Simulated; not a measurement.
System: MgF$_{2}$, charge 0, triplet. This triplet is an excited state, 5.5 eV above the singlet at CCSD(T)/def2-QZVPP. MgF2 (parent SMILES [F][Mg][F], triplet).
B3LYP-D3(BJ)/def2-TZVP minimum from the program:
```
Mg
F 1 1.9225
F 1 1.9225 2 62.76
```
Charge 0, spin multiplicity 3.

Total energies in def2-SVP, 16 correlated electrons, 7 frozen orbitals. Radicals and triplets start from unrestricted determinants; spin-orbit coupling is neglected. Correlated methods leave the cores frozen. No relativity. The UHF reference of F2Mg (parent SMILES [F][Mg][F], triplet) is spin-contaminated (<S^2> up to 0.04 over the pure value in the sets run). The determinant of F2Mg (parent SMILES [F][Mg][F], triplet) is a saddle point of the SCF energy; a lower one exists, which strains HF and MP2. The spin of F2Mg (parent SMILES [F][Mg][F], triplet) was assumed. The determinant used is not the lowest at HF, but gives a lower CCSD energy than the HF minimum does.

```json
[
 {"method": "HF", "program": "unnamed code", "energy (Eh)": "-398.20763", "minus CCSDT(Q) (mEh)": "404.49"},
 {"method": "MP2", "program": "unnamed code", "energy (Eh)": "-398.59245", "minus CCSDT(Q) (mEh)": "19.66"},
 {"method": "CCSD", "program": "unnamed code", "energy (Eh)": "-398.60324", "minus CCSDT(Q) (mEh)": "8.87"},
 {"method": "CCSD(T)", "program": "unnamed code", "energy (Eh)": "-398.60975", "minus CCSDT(Q) (mEh)": "2.37"},
 {"method": "CCSDT(Q)", "program": "unnamed code", "energy (Eh)": "-398.61212", "minus CCSDT(Q) (mEh)": "0.00"}
]
```

Rough core times of the program's runs on a shared machine: CCSD(T) 60 s, CCSDT(Q) 5 min.
